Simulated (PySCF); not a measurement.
Someone meant to run CASSCF(4,5)/STO-3G (PySCF) on C2H9AlClNSi (SMILES [CH3][Al]([CH3])[NH][SiH2]Cl), singlet, geometry from GFN2-xTB (such geometries of metal compounds can be far from the true shape).

PySCF was given this input:
```python
from pyscf import gto, scf, mcscf
import numpy

mol = gto.Mole()
mol.atom = '''
    Si    1.58160075    0.13514827   -0.45634396
    Cl    2.53295604   -0.34709703    1.26992635
    N    -0.01232512   -0.53035012   -0.46964713
    Al   -1.72095046    0.09199349   -0.34576842
    C    -3.10289953   -1.32923654   -0.16758421
    C    -1.96855340    2.06255650   -0.38591082
    H     1.47520898    1.58660371   -0.52054633
    H     2.37915720   -0.44592318   -1.53690435
    H     0.00749311   -1.54725243   -0.46165446
    H    -4.11747226   -0.92151152   -0.15647492
    H    -3.05657551   -2.04973565   -0.99122574
    H    -2.98274619   -1.90935494    0.75340253
    H    -1.51580143    2.50284659   -1.28015463
    H    -3.01943897    2.36495034   -0.37253729
    H    -1.48513899    2.54456675    0.46965225
'''
mol.basis = 'sto-3g'
mol.verbose = 4
mol.build()

mf = scf.RHF(mol)
mf.kernel()
mc = mcscf.CASSCF(mf, 4, 5)
mc.fix_spin_(ss=0.0)
mc.kernel()
occ = numpy.linalg.eigvalsh(mc.fcisolver.make_rdm1(mc.ci, mc.ncas, mc.nelecas))[::-1]
ss = mc.fcisolver.spin_square(mc.ci, mc.ncas, mc.nelecas)[0]
print('natural occupations', occ.round(4), ' <S^2>', round(ss, 4))
```

Output, abridged:

```
******** <class 'pyscf.scf.hf.RHF'> ********
method = RHF
initial guess = minao
damping factor = 0
level_shift factor = 0
DIIS = <class 'pyscf.scf.diis.CDIIS'>
diis_start_cycle = 1
diis_space = 8
diis_damp = 0
SCF conv_tol = 1e-09
SCF conv_tol_grad = None
SCF max_cycles = 50
direct_scf = True
direct_scf_tol = 1e-13
Set gradient conv threshold to 3.16228e-05
Initial guess from minao.
init E= -1112.75858918187
  HOMO = -0.303509702919201  LUMO = 0.13935588977091  gap/eV = 12.05099
cycle= 1 E= -1113.06769881229  delta_E= -0.309  |g|= 0.477  |ddm|= 4.37
  HOMO = -0.180942750681494  LUMO = 0.344937302752888  gap/eV = 14.30993
cycle= 2 E= -1113.14872549944  delta_E= -0.081  |g|= 0.17  |ddm|= 0.953
  HOMO = -0.301876407318261  LUMO = 0.32999143571496  gap/eV = 17.19400
cycle= 3 E= -1113.15891811282  delta_E= -0.0102  |g|= 0.0348  |ddm|= 0.281
  HOMO = -0.29138790775034  LUMO = 0.329398815914323  gap/eV = 16.89247
cycle= 4 E= -1113.15958345003  delta_E= -0.000665  |g|= 0.00544  |ddm|= 0.0841
  HOMO = -0.293381785689661  LUMO = 0.329856988608162  gap/eV = 16.95919
cycle= 5 E= -1113.15960229617  delta_E= -1.88e-05  |g|= 0.00129  |ddm|= 0.0145
  HOMO = -0.293477344075864  LUMO = 0.329997637165014  gap/eV = 16.96562
cycle= 6 E= -1113.15960360859  delta_E= -1.31e-06  |g|= 0.00035  |ddm|= 0.00381
  HOMO = -0.293560174810265  LUMO = 0.329961606582765  gap/eV = 16.96689
cycle= 7 E= -1113.15960371421  delta_E= -1.06e-07  |g|= 7.09e-05  |ddm|= 0.00117
  HOMO = -0.293579249086341  LUMO = 0.329966220512855  gap/eV = 16.96754
cycle= 8 E= -1113.15960371897  delta_E= -4.76e-09  |g|= 1.41e-05  |ddm|= 0.000251
  HOMO = -0.293579033307086  LUMO = 0.329967666220955  gap/eV = 16.96757
cycle= 9 E= -1113.15960371916  delta_E= -1.91e-10  |g|= 2.15e-06  |ddm|= 5.22e-05
  HOMO = -0.293579106096638  LUMO = 0.329967566129557  gap/eV = 16.96757
Extra cycle  E= -1113.15960371917  delta_E= -5.91e-12  |g|= 9.15e-07  |ddm|= 5.14e-06
converged SCF energy = -1113.15960371917
Traceback (most recent call last):
  File "input.py", line 30, in <module>
  File "site-packages/pyscf/mcscf/mc1step.py", line 870, in kernel
  File "site-packages/pyscf/mcscf/casci.py", line 875, in check_sanity
  File "site-packages/pyscf/mcscf/casci.py", line 825, in ncore
AssertionError
```

**Question.** Diagnose this run.

**Answer.** The numbers of orbitals and electrons are swapped; PySCF takes orbitals first. The run stops with an error: `AssertionError`. Mend: CASSCF(mf, 5, 4).
```diff
 mf.kernel()
-mc = mcscf.CASSCF(mf, 4, 5)
+mc = mcscf.CASSCF(mf, 5, 4)
 mc.fix_spin_(ss=0.0)
```
The mended run converges to -1113.18557 Eh.
